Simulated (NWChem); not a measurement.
Molecule: C2H4ClCu; SMILES of its parts C=C.[Cl][Cu]

```xyz
8

Cu     0.0000     0.0000    -0.0602
Cl     0.0000     0.0000     2.0389
C      0.0000     0.6852    -1.9881
C      0.0000    -0.6852    -1.9881
H     -0.9311     1.2538    -2.0876
H      0.9311     1.2538    -2.0876
H      0.9311    -1.2538    -2.0876
H     -0.9311    -1.2538    -2.0876
```
Atoms are numbered in this order, from 1.

Structure relaxed at the PBE0/def2-SVP level.

### Question
Give the principal values of the shielding tensors (ppm) of Cu1, Cl2, C3 from KT2/pcSseg-1, GIAO (NWChem), with their diamagnetic and paramagnetic parts as GIAO splits them.

### Answer
```csv
atom,σ11,σ22,σ33,isotropic,diamagnetic,paramagnetic
Cu1,256.1,331.0,1824.2,803.8,2406.7,-1602.9
Cl2,540.9,1015.1,1074.0,876.7,1149.8,-273.1
C3,8.4,83.6,175.1,89.0,253.8,-164.7
```
